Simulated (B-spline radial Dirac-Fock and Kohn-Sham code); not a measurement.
## Core and valence levels of Tl²⁺

System: Tl²⁺, [Xe] 4f14 5d10 6s1, inside a Watson sphere of charge -2 and radius 2.2 Å (a model of the Madelung potential; inside it an electron's potential energy is raised by 13.1 eV); nuclear rms radius 5.4759 fm (A = 205).

The run's input, task.json:

```json
{"items": [{
  "Z": 81,
  "q": 2,
  "cfg": [[1, 0, 2], [2, 0, 2], [2, 1, 6], [3, 0, 2], [3, 1, 6], [3, 2, 10], [4, 0, 2], [4, 1, 6], [4, 2, 10], [4, 3, 14], [5, 0, 2], [5, 1, 6], [5, 2, 10], [6, 0, 1]],
  "A": 205,
  "rrms": 5.4759,
  "watson": [-2, 2.2],
  "do": ["binding"]
}]}
```

Command: `python xray_run.py task.json out`

The computed values come from a B-spline atomic structure program: Dirac-Fock energy differences between relaxed states, corrected for Breit and QED terms. The model has no electron correlation. Energies are counted from the vacuum level. Subshells whose hole state is unreliable or did not converge are left out.

All terms are in eV, carry their sign (relaxation lowers the binding energy) and add up to the binding energy; ⟨r⟩ is the mean radius of the orbital in the initial state.

| subshell | −ε (Koopmans) | relaxation | Gaunt | retardation | QED | binding energy | ⟨r⟩ (bohr) |
| --- | --- | --- | --- | --- | --- | --- | --- |
| K (1s) | 86106.4 | -94.57 | -341.94 | 32.01 | -163.77 | 85538.1 | 0.016 |
| L1 (2s) | 15483.7 | -56.87 | -38.85 | 2.84 | -25.08 | 15365.7 | 0.068 |
| L2 (2p1/2) | 14833.5 | -61.83 | -66.50 | 6.89 | -0.66 | 14711.4 | 0.056 |
| L3 (2p3/2) | 12764.5 | -57.77 | -44.47 | 9.86 | -2.79 | 12669.4 | 0.065 |
| M1 (3s) | 3769.7 | -32.01 | -7.16 | 0.48 | -5.86 | 3725.1 | 0.177 |
| M2 (3p1/2) | 3478.2 | -33.25 | -12.57 | 1.12 | -0.31 | 3433.2 | 0.167 |
| M3 (3p3/2) | 3012.3 | -31.02 | -8.02 | 1.89 | -0.72 | 2974.4 | 0.183 |
| M4 (3d3/2) | 2537.6 | -34.18 | -5.49 | 0.50 | 0.44 | 2498.9 | 0.160 |
| M5 (3d5/2) | 2439.0 | -33.40 | -3.74 | 0.55 | 0.18 | 2402.6 | 0.164 |
| N1 (4s) | 883.3 | -13.79 | -1.47 | 0.10 | -1.47 | 866.7 | 0.391 |
| N2 (4p1/2) | 756.9 | -13.71 | -2.67 | 0.23 | -0.05 | 740.7 | 0.393 |
| N3 (4p3/2) | 642.1 | -12.42 | -1.52 | 0.42 | -0.15 | 628.5 | 0.426 |
| N4 (4d3/2) | 435.8 | -12.30 | -0.73 | 0.06 | 0.11 | 422.9 | 0.432 |
| N5 (4d5/2) | 414.1 | -11.88 | -0.35 | 0.07 | 0.06 | 402.0 | 0.443 |
| N6 (4f5/2) | 145.9 | -11.75 | 0.21 | -0.07 | 0.09 | 134.4 | 0.462 |
| N7 (4f7/2) | 141.1 | -11.53 | 0.37 | -0.06 | 0.07 | 129.9 | 0.469 |
| O2 (5p1/2) | 113.1 | -3.38 | -0.40 | 0.03 | 0.00 | 109.4 | 0.955 |
| O3 (5p3/2) | 92.24 | -2.79 | -0.19 | 0.06 | -0.02 | 89.30 | 1.042 |
| O4 (5d3/2) | 28.87 | -1.84 | -0.02 | 0.00 | 0.02 | 27.03 | 1.319 |
| O5 (5d5/2) | 26.45 | -1.66 | 0.02 | 0.00 | 0.01 | 24.82 | 1.368 |
| P1 (6s) | 15.36 | -0.23 | -0.03 | 0.00 | -0.04 | 15.06 | 2.357 |

For the deepest level, K (1s), the Breit terms make up -0.362 % of the binding energy, QED -0.191 % and orbital relaxation -0.111 %.

Spin-orbit splittings: 2p 2042.0 eV, 3p 458.8 eV, 3d 96.29 eV, 4p 112.2 eV, 4d 20.93 eV, 4f 4.43 eV, 5p 20.06 eV, 5d 2.21 eV.
